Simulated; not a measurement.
The numbers below are computed, except where a source is named.
The praseodymium ion Pr55+, 4 electrons, occupied as [He] 2s2 (the NIST ground configuration). Level of theory: Dirac Kohn-Sham, BLYP, spin-unpolarised, spherical densities, finite nucleus; Fermi nuclear charge, rms radius 4.8919 fm (a radial shooting solver on a logarithmic mesh with Libxc functionals).

Normalised radial functions P(r) = r R(r) (large component), r in bohr:

r           1s1/2    2s1/2
0.0009349  1.0485   0.3917
0.001237   1.3264   0.4947
0.00165    1.6789   0.6249
0.002183   2.0949   0.7773
0.002911   2.6027   0.9610
0.003852   3.1704   1.1622
0.005138   3.8117   1.3810
0.006853   4.4688   1.5877
0.009067   5.0513   1.7367
0.01209    5.4840   1.7725
0.016      5.6141   1.6107
0.02134    5.3244   1.1483
0.02824    4.5792   0.3493
0.03766    3.4242  -0.8001
0.04983    2.1678  -2.0410
0.06646    1.0674  -3.0536
0.08794    0.3943  -3.3550
0.1173     0.0930  -2.7841
0.1552     0.0133  -1.6986
0.207      0.0009  -0.6864
0.2739     0.0000  -0.1737

1s1/2: eigenvalue -47613 eV, 0 radial nodes, <r> = 0.0240 bohr, 90 % of the charge inside 0.0432 bohr. 2s1/2: eigenvalue -11568.3 eV, 1 radial node at r = 0.0311 bohr, <r> = 0.0972 bohr, 90 % of the charge inside 0.150 bohr.

Time and hardware: the run behind this took 0.03 s on one thread (processor not recorded).
